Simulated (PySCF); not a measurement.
## Substituent effects on chemical shifts

Parent skeleton `[CH:1]#[C:2][C:3]([F:4])([F:5])[F:6]`; one hydrogen on atom 1 is replaced by X. Hydrogens on one atom are averaged.

- geometry: PBE0-D3(BJ)/def2-SVP
- σ from GIAO-PBE0/pcSseg-1
- code: PySCF
- no solvent model, fast rotation and ring inversion assumed for equivalent nuclei, relativity neglected, a single conformation

Chemical shifts δ = σref − σ; ¹³C vs TMS; ¹⁹F vs CFCl3, all at this level.

Parent (X = H): C1 81.3, C2 74.7, C3 118.4, F4/F5/F6 -63.6 ppm. Effects are Δδ = δ(X) − δ(H), positive for deshielding.

Q: Give Δδ (ppm) for X = iPr, cPr, CHO, COO-, BCl2, C2H5, CH2F, CHF2.

A: 
```csv
X,SMILES,C1,C2,C3,F4/F5/F6
iPr,CC(C)C#CC(F)(F)F,+17.6,-0.5,+1.1,+0.5
cPr,FC(F)(F)C#CC1CC1,+16.3,-6.1,+1.0,+1.2
CHO,O=CC#CC(F)(F)F,+2.5,+8.5,+1.0,-0.1
COO-,O=C([O-])C#CC(F)(F)F,+20.6,-20.1,+4.3,+4.2
BCl2,FC(F)(F)C#CB(Cl)Cl,+9.7,+31.7,+0.4,-0.3
C2H5,CCC#CC(F)(F)F,+13.8,-0.8,+1.0,+0.7
CH2F,FCC#CC(F)(F)F,+5.3,+8.5,+0.7,-0.3
CHF2,FC(F)C#CC(F)(F)F,+1.2,+6.1,+0.5,-0.6
```

Q: Which position responds most, and to which substituents?

A: C2: from -20.1 ppm with COO- to +31.7 ppm with BCl2.

Unscaled 19F shifts against computed CFCl3 carry errors that often reach 10 to 50 ppm.

Cost: 9 timed runs behind this (PBE0/pcSseg-1 NMR shielding; inputs of 7 to 16 atoms) needed 7 to 42 s of wall time each (median 16 s), on one thread of various Arm Neoverse processors. The hosts were shared with other jobs.
